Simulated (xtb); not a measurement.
Intended: OSi, charge +1, doublet, geometry from GFN2-xTB (a state made from the parent by changing its charge; the spin is typed, not shown lowest), atoms displaced at random by about 0.06 Å a coordinate, GFN2-xTB (xtb).

Here is a job for xtb.
```
$ xtb mol.xyz --gfn 2 --chrg 1 --uhf 1 --opt --iterations 3 --json

# file mol.xyz
2

Si    -0.05616892    -0.06011489    -0.56445436
O      0.03646083     0.11188622     0.96471851
```

What the program printed (banner, timings and long lists left out):

```
          :  -> integral cutoff          0.2500000E+02      :
          :  -> integral neglect         0.1000000E-07      :
          :  -> SCF convergence          0.1000000E-05 Eh   :
          :  -> wf. convergence          0.1000000E-03 e    :
          :  Broyden damping             0.4000000          :
          :  net charge                          1          :
          :  unpaired electrons                  1          :
          ...................................................

 iter      E             dE          RMSdq      gap      omega  full diag
   1     -5.2083579 -0.520836E+01  0.268E+01    4.86       0.0  T
   2     -5.2489825 -0.406246E-01  0.173E+01    4.22       1.0  T
   3     -5.2531438 -0.416128E-02  0.326E+00    3.89       1.0  T

   *** convergence criteria cannot be satisfied within 3 iterations ***

         #    Occupation            Energy/Eh            Energy/eV
      -------------------------------------------------------------
         1        2.0000           -1.0726136             -29.1873
         2        2.0000           -0.9016083             -24.5340
         3        2.0000           -0.8286425             -22.5485
         4        2.0000           -0.8286425             -22.5485
         5        1.0000           -0.7815695             -21.2676 (HOMO)
         6                         -0.6384622             -17.3734 (LUMO)
         7                         -0.6384622             -17.3734
ERROR STOP

Error termination. Backtrace:
         8                         -0.4732494             -12.8778
         9                         -0.3874117             -10.5420
        10                         -0.3874117             -10.5420
       ...                                ...                  ...
        13                          0.4715440              12.8314
      -------------------------------------------------------------
                  HL-Gap            0.1431073 Eh            3.8941 eV
             Fermi-level           -0.7574026 Eh          -20.6100 eV

########################################################################
[ERROR] Program stopped due to fatal error
-3- Single point calculation terminated
-2- xtb_calculator_singlepoint: Electronic structure method terminated
-1- scf: Self consistent charge iterator did not converge
########################################################################

abnormal termination of xtb
```

Why isn't this the intended calculation, and what should change?

--iterations 3 is too few SCF cycles. The run doesn't converge: `-1- scf: Self consistent charge iterator did not converge`. Mend: leave the default.
```diff
-$ xtb mol.xyz --gfn 2 --chrg 1 --uhf 1 --opt --iterations 3 --json
+$ xtb mol.xyz --gfn 2 --chrg 1 --uhf 1 --opt --json
```
The mended run converges to -5.23507 Eh.
